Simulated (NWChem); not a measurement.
System: AlNH6O; SMILES of its parts N.[AlH2][OH]

NWChem input:

```
start job
memory heap 200 mb stack 900 mb global 1100 mb
geometry units angstroms noautosym
  Al    -0.580927     0.261580    -0.013532
  H     -1.421294     0.139654     1.364464
  H     -1.384049     0.183755    -1.416495
  O      0.937466     1.146741     0.024778
  H      0.960980     2.115686    -0.032493
  N      0.388819    -1.559134    -0.004970
  H      0.795036    -1.778817    -0.969965
  H     -0.234567    -2.378658     0.297710
  H      1.202604    -1.474172     0.686079
end
basis spherical
  * library def2-svp
end
dft
  xc xpbe96 cpbe96
  disp vdw 4
  grid fine
  iterations 150
end
driver
  maxiter 120
  tight
end
task dft optimize
task dft freq
```

NWChem printed, in part:

```
             Northwest Computational Chemistry Package (NWChem) 7.3.0
             --------------------------------------------------------

                             Geometry "geometry" -> ""
                             -------------------------

 Output coordinates in angstroms (scale by  1.889725989 to convert to a.u.)

  No.       Tag          Charge          X              Y              Z
 ---- ---------------- ---------- -------------- -------------- --------------
    1 Al                  13.0000    -0.65704818     0.30663947    -0.01108547
    2 H                    1.0000    -1.49741518     0.18471347     1.36691053
    3 H                    1.0000    -1.46017018     0.22881447    -1.41404847
    4 O                    8.0000     0.86134482     1.19180047     0.02722453
    5 H                    1.0000     0.88485882     2.16074547    -0.03004647
    6 N                    7.0000     0.31269782    -1.51407453    -0.00252347
    7 H                    1.0000     0.71891482    -1.73375753    -0.96751847
    8 H                    1.0000    -0.31068818    -2.33359853     0.30015653
    9 H                    1.0000     1.12648282    -1.42911253     0.68852553

 Effective nuclear repulsion energy (a.u.)     112.6621673644

                                Z-matrix (autoz)
                                --------

 Units are Angstrom for bonds and degrees for angles

      Type          Name      I     J     K     L     M      Value
      ----------- --------  ----- ----- ----- ----- ----- ----------
    1 Stretch                  1     2                       1.61863
    2 Stretch                  1     3                       1.61845
    3 Stretch                  1     4                       1.75798
    4 Stretch                  1     6                       2.06288
    5 Stretch                  4     5                       0.97092
    6 Stretch                  6     7                       1.06981
    7 Stretch                  6     8                       1.07324
    8 Stretch                  6     9                       1.07099
    9 Bend                     1     4     5               121.47441
   10 Bend                     1     6     7               110.85456
   11 Bend                     1     6     8               113.70805
   12 Bend                     1     6     9               106.84948
   13 Bend                     2     1     3               118.47205
   14 Bend                     2     1     4               117.89177
   15 Bend                     2     1     6               100.02325
   16 Bend                     3     1     4               118.14496
   17 Bend                     3     1     6               101.21149
   18 Bend                     4     1     6                92.19412
   19 Bend                     7     6     8               108.55065
   20 Bend                     7     6     9               108.04701
   21 Bend                     8     6     9               108.66016
   22 Torsion                  2     1     4     5         -81.89441
   23 Torsion                  2     1     6     7         164.70705
   24 Torsion                  2     1     6     8          42.08346
   25 Torsion                  2     1     6     9         -77.79206
   26 Torsion                  3     1     4     5          71.59720
   27 Torsion                  3     1     6     7          42.79810
   28 Torsion                  3     1     6     8         -79.82549
   29 Torsion                  3     1     6     9         160.29899
   30 Torsion                  4     1     6     7         -76.46548
   31 Torsion                  4     1     6     8         160.91093
   32 Torsion                  4     1     6     9          41.03542
   33 Torsion                  5     4     1     6         175.55233

  pbe96 is a nonlocal functional; adding pw91lda local functional.

                           NWChem Geometry Optimization
                           ----------------------------

 maximum gradient threshold         (gmax) =   0.000015
 rms gradient threshold             (grms) =   0.000010
 maximum cartesian step threshold   (xmax) =   0.000060
 rms cartesian step threshold       (xrms) =   0.000040
 fixed trust radius                (trust) =   0.300000
 source of zmatrix                         =   autoz

          -------------------
          Energy Minimization
          -------------------

 Using diagonal initial Hessian
 Scaling for Hessian diagonals: bonds = 1.00  angles = 0.25  torsions = 0.10

          --------
          Step   0

                                 NWChem DFT Module
                                 -----------------

 Summary of "ao basis" -> "ao basis" (spherical)
 ------------------------------------------------------------------------------
       Tag                 Description            Shells   Functions and Types
 ---------------- ------------------------------  ------  ---------------------
 Al                         def2-svp                 8       18   4s3p1d
 H                          def2-svp                 3        5   2s1p
 O                          def2-svp                 6       14   3s2p1d
 N                          def2-svp                 6       14   3s2p1d

            General Information
            -------------------
          SCF calculation type: DFT
          Wavefunction type:  closed shell.
          No. of atoms     :     9
          No. of electrons :    34
           Alpha electrons :    17
            Beta electrons :    17
          Charge           :     0
          Spin multiplicity:     1
          Use of symmetry is: off; symmetry adaption is: off
          Maximum number of iterations: 150
          AO basis - number of functions:    76
                     number of shells:    38
          Convergence on energy requested:  1.00D-06
          Convergence on density requested:  1.00D-05
          Convergence on gradient requested:  5.00D-04

[...]

      ----------------------
      Optimization converged
      ----------------------

  Step       Energy      Delta E   Gmax     Grms     Xrms     Xmax
  ---- ---------------- -------- -------- -------- -------- --------
@   36    -375.61122006  3.6D-10  0.00000  0.00000  0.00001  0.00004
                                     ok       ok       ok       ok

                                Z-matrix (autoz)
                                --------

 Units are Angstrom for bonds and degrees for angles

[...]

 Rotational Constants
 --------------------
 A=   0.430864 cm-1  (  0.619903 K)
 B=   0.228983 cm-1  (  0.329448 K)
 C=   0.165074 cm-1  (  0.237499 K)

 Temperature                      =   298.15K
 frequency scaling parameter      =   1.0000

 Zero-Point correction to Energy  =   40.074 kcal/mol  (  0.063862 au)
 Thermal correction to Energy     =   44.019 kcal/mol  (  0.070148 au)
 Thermal correction to Enthalpy   =   44.611 kcal/mol  (  0.071092 au)

 Total Entropy                    =   74.663 cal/mol-K
   - Translational                =   38.325 cal/mol-K (mol. weight =  63.0265)
   - Rotational                   =   24.098 cal/mol-K (symmetry #  =        1)
   - Vibrational                  =   12.241 cal/mol-K

 Cv (constant volume heat capacity) =   21.285 cal/mol-K
   - Translational                  =    2.979 cal/mol-K
   - Rotational                     =    2.979 cal/mol-K
   - Vibrational                    =   15.326 cal/mol-K

[normal modes left out]

 ----------------------------------------------------------------------------
 Normal Eigenvalue ||           Projected Infra Red Intensities
  Mode   [cm**-1]  || [atomic units] [(debye/angs)**2] [(KM/mol)] [arbitrary]
 ------ ---------- || -------------- ----------------- ---------- -----------
    1       -0.000 ||    0.000031           0.001         0.030       0.004
    2       -0.000 ||    0.004499           0.104         4.386       0.581
    3       -0.000 ||    0.005492           0.127         5.353       0.709
    4        0.000 ||    0.001451           0.033         1.415       0.187
    5        0.000 ||    0.001128           0.026         1.100       0.146
    6        0.000 ||    0.007429           0.171         7.242       0.960
    7      138.814 ||    0.003640           0.084         3.549       0.470
    8      172.585 ||    0.116926           2.698       113.985      15.104
    9      173.755 ||    0.019336           0.446        18.849       2.498
   10      356.171 ||    0.001438           0.033         1.402       0.186
   11      431.515 ||    0.006580           0.152         6.414       0.850
   12      544.798 ||    0.057535           1.327        56.088       7.432
   13      581.745 ||    0.028821           0.665        28.096       3.723
   14      599.804 ||    0.130322           3.007       127.044      16.835
   15      684.340 ||    0.102240           2.359        99.668      13.207
   16      708.502 ||    0.152008           3.507       148.185      19.636
   17      751.265 ||    0.195278           4.505       190.366      25.226
   18      815.436 ||    0.311018           7.175       303.196      40.177
   19     1137.246 ||    0.208044           4.800       202.812      26.875
   20     1558.146 ||    0.021338           0.492        20.802       2.756
   21     1575.167 ||    0.017150           0.396        16.719       2.215
   22     1805.192 ||    0.385485           8.893       375.790      49.796
   23     1819.697 ||    0.140632           3.244       137.095      18.167
   24     3357.353 ||    0.018528           0.427        18.062       2.393
   25     3486.413 ||    0.061265           1.413        59.724       7.914
   26     3523.455 ||    0.043592           1.006        42.496       5.631
   27     3824.032 ||    0.048930           1.129        47.700       6.321
 ----------------------------------------------------------------------------
```

Level: PBE-D3(BJ)/def2-SVP.
